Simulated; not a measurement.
C2H4Ge, SMILES `C=[CH][GeH]` (charge 0, multiplicity 3).

Cartesian coordinates (Å):
```xyz
7

C     -1.2419     0.0431     0.1647
C      0.0366     0.2166    -0.1840
Ge     1.5405    -0.7979     0.4077
H     -1.5560    -0.7339     0.8534
H     -2.0231     0.6821    -0.2340
H      0.3026     1.0118    -0.8809
H      2.9413    -0.4218    -0.1268
```
Charge 0, spin multiplicity 3.

Problem. Give the CASSCF energy and the corrected energy for frozen-core SC-NEVPT2@CASSCF(2e,2o)/cc-pVTZ // PBE0-D3(BJ)/def2-TZVP.

Solution. 
A triplet in a (2e,2o) space is a single configuration with both active orbitals singly occupied, so CASSCF here equals ROHF. The CASSCF energy is -2153.4054 Ha and the corrected energy comes out as -2153.8881 Ha.
